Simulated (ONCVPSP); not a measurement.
**Building the ONCV potential for Cl (Z = 17) (LDA (Perdew-Wang 92), scalar-relativistic).**

chlorine (Cl), optimised norm-conserving Vanderbilt (ONCV), made with ONCVPSP 4.0.1 (LDA (Perdew-Wang 92), scalar-relativistic). Core [Ne], reference 3s1.75 3p5.25. Waves: 3s: rc 1.40 bohr, ncon 4, nbas 7, qcut 4.4 1/bohr, 1 projector; 3p: rc 1.00 bohr, ncon 3, nbas 8, qcut 7.3 1/bohr, 3 projectors, debl 3.3 Ha; d scattering state at 0.46 Ha: rc 1.25 bohr, ncon 4, nbas 7, qcut 7.5 1/bohr, 2 projectors, debl 2.3 Ha. Local part: polynomial inside 0.80 bohr (lpopt 3, dvloc0 3 Ha). Core correction: Teter function, fcfact 4.25, rcfact 1.3.

(1) Estimate the cutoffs (Ha) at which the residual kinetic energy of the hardest occupied pseudo-wave falls to 1 and 0.1 mHa per electron.

(2) Does the potential have ghost states?

(3) Tests: 3s2 3p5; 3s2 3p4; 3s2 3p3; 3s1 3p6. Which has the largest error in its energy relative to the reference configuration, and how large is it?

## Answers

(1) 47 Ha and 232 Ha.

(2) Ghosts flagged at negative energy: p at -163.1 eV; GHOST(+) flagged for s at 45.6 eV. A true bound ghost makes a file unfit for plane-wave use.

(3) 3s2 3p3, with +11 meV (all-electron minus pseudo) on +36.49 eV.

Time and hardware: the ONCVPSP run behind this took 4 s of wall time on one thread (processor not recorded).
